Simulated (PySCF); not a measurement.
Rh(Cp)(CO)2 (C₇H₅O₂Rh), SMILES [O+]#[C-]->[Rh+]<-[C-]#[O+].c1cc[cH-]c1 (of its parts, which are bonded in the computed structure), neutral, multiplicity 1.

Geometry: B3LYP-D3(BJ)/def2-SVP. The multiplicity is an assumed one; other spin states were not compared. The isomer is the one that the SMILES or the coordinates give; other isomers of the formula were not compared. The def2 effective core potentials stand for the cores of Rh; spin–orbit coupling is left out.

Method: PBE/def2-SVP (PySCF).

Gas-phase values at a fixed geometry.

Computed frontier levels, gap, dipole moment and polarisability:
```yaml
highest_occupied_level: -5.05 eV
lowest_empty_level: -2.28 eV
orbital_gap: 2.78 eV
dipole_moment: 0.555 e·Å
quadrupole, principal values (traceless, Buckingham form, about the centre of nuclear charge): -5.09, 1.64, 3.45 D·Å
mean_static_polarisability: 107.5 bohr³ (15.94 Å³)
polarisability_principal_values: 80.3, 108.8, 133.6 bohr³
```
